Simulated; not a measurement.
All-electron atom: Fr0.1+ in [Xe] 4f14 5d10 6s(up 1, down 0.9) 6p6 7s1 (fractional occupations, a model configuration).

Calculated with a radial shooting solver on a logarithmic mesh with Libxc functionals: scalar-relativistic Kohn-Sham, r2SCAN, spin-polarised, spherical densities, finite nucleus; open shells are filled with parallel spins first (spin-orbit coupling, left out, can overturn this in heavy ions); meta-GGA in the generalised Kohn-Sham scheme; Fermi nuclear charge, rms radius 5.6951 fm.

Energy parts (eV):
part                       energy
total                  -659908.94
kinetic                 759145.57
electron-nucleus      -1656958.25
Hartree                 249559.14
exchange-correlation    -11655.39

Orbitals (lengths in bohr, moments of r in powers of bohr; r(max) is where P^2 peaks):
orbital  occ.  eigenvalue (eV)      <r>    r(max)       <r^4>
1s up       1        -101429.3  0.01480  0.008953   2.627e-07
1s down     1        -101429.3  0.01480  0.008953   2.627e-07
2s up       1        -18590.45  0.06221   0.05251  0.00003692
2s down     1        -18590.45  0.06221   0.05251  0.00003692
2p up       3        -15717.96  0.05719   0.04426  0.00003198
2p down     3        -15717.96  0.05719   0.04426  0.00003198
3s up       1        -4600.079   0.1604    0.1482    0.001308
3s down     1        -4600.074   0.1604    0.1482    0.001308
3p up       3        -3787.302   0.1634    0.1496    0.001506
3p down     3        -3787.297   0.1634    0.1496    0.001506
3d up       5        -3018.001   0.1484    0.1222    0.001161
3d down     5        -3017.996   0.1484    0.1222    0.001161
4s up       1        -1121.782   0.3501    0.3316     0.02739
4s down     1        -1121.768   0.3501    0.3316     0.02738
4p up       3        -854.7011   0.3747    0.3516     0.03722
4p down     3        -854.6864   0.3747    0.3516     0.03722
4d up       5        -563.4323   0.3912    0.3560     0.04831
4d down     5        -563.4156   0.3912    0.3560     0.04831
4f up       7        -247.8253   0.3973    0.3150     0.06441
4f down     7        -247.8088   0.3973    0.3150     0.06440
5s up       1        -226.5432   0.7520    0.7050      0.5658
5s down     1        -226.5198   0.7520    0.7051      0.5656
5p up       3        -147.7951   0.8484    0.7826      0.9486
5p down     3        -147.7690   0.8482    0.7826      0.9471
5d up       5         -60.0038    1.034    0.9060       2.357
5d down     5         -59.9382    1.033    0.9058       2.351
6s up       1         -30.2520    1.770     1.585       18.31
6s down   0.9         -30.0899    1.774     1.587       18.48
6p up       3         -13.5621    2.253     1.931       53.34
6p down     3         -13.4344    2.236     1.933       49.61
7s up       1          -2.9188    5.324     4.590        1557

The highest occupied level is 7s up at -2.919 eV. Spin moment in Bohr magnetons: 1.1. The spin density at the nucleus is 128.06 e/bohr^3 (1s 0.56, 2s 0.23, 3s 0.13, 4s 0.04, 5s 0.55, 6s 70.48, 7s 56.06). The electron density at the nucleus is 4.457e+06 e/bohr^3 (large components only).

Timing: the run behind this took 0.29 s of wall time on one thread (processor not recorded).
